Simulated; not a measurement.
`C=N[SiH2]Cl` + `N[SiH3]` → `C=N[SiH2]N[SiH3]` + HCl at 700 K and 1 bar (ligand exchange at the Si–Cl bond).

Computed with an electronic-structure code on PBE0-D4/def2-TZVP structures; ΔE is electronic, products minus reactants. CBS: MP2 limit from def2 TZ/QZ plus the TZ coupled-cluster correction, frozen cores. This one scheme is used for every species. Each species was taken in one conformer, which may not be the lowest.

```tsv
species	CCSD(T)/CBS energy (Eh)	H − E (kJ/mol)	S (J/(mol·K))
`C=N[SiH2]Cl`	-844.05696	191.2	402.7
`N[SiH3]`	-346.80422	180.7	336.3
`C=N[SiH2]N[SiH3]`	-730.46493	329.3	523.8
HCl	-460.38127	38.4	211.8
```

H − E and S are ideal-gas, rigid-rotor, harmonic terms from PBE0-D4/def2-TZVP, for one conformer and one mirror image of each species. 1 Eh = 2625.50 kJ/mol, R = 8.31446 J/(mol·K).

Problem. By hand: ΔE, ΔH, ΔS and ΔG.

Solution. ΔE = (-730.46493) + (-460.38127) − (-844.05696) − (-346.80422) = 0.01498 Eh = 39.3 kJ/mol. Δ(H − E) = 329.3 + 38.4 − 191.2 − 180.7 = -4.2, so ΔH = 35.1 kJ/mol. ΔS = 523.8 + 211.8 − 402.7 − 336.3 = -3.4 J/(mol·K). ΔG = 35.1 − 700 × (-3.4)/1000 = 37.5 kJ/mol.

Problem. By hand: the equilibrium constant, and the temperature at which ΔG would vanish if ΔH and ΔS stayed fixed.

Solution. log₁₀ K = −ΔG/(RT ln 10) = -2.8. ΔH and −TΔS have one sign here, so there is no such temperature.

The number of gas molecules stays the same, so ΔS is small and ΔH decides. A doubt of 5 kJ/mol in ΔE shifts log₁₀ K by 0.4 here. Other conformers and mirror images would add mixing entropy, several J/(mol·K) or more a flexible species. Modes under 60 cm⁻¹, often nearly free rotors, make the harmonic entropy too high. These are equilibria of isolated gas molecules and say nothing of rates. Largest T1 diagnostic: 0.012 (customary marks: 0.02 for closed shells, 0.045 for open ones).

ΔS is within the doubt of such terms, so its sign, and with it that verdict, could turn.

Wall times of runs on species here (2 to 13 atoms): PBE0-D4/def2-TZVP relaxation (4 runs), 0.65 to 82 s each; PBE0-D4/def2-TZVP vibrational analysis (4 runs), 1.5 s to 3.5 min each. They ran on 2 to 4 threads of various Arm Neoverse and Intel Xeon processors (where recorded). Some hosts were shared, so the times are rough. The program was a development build.
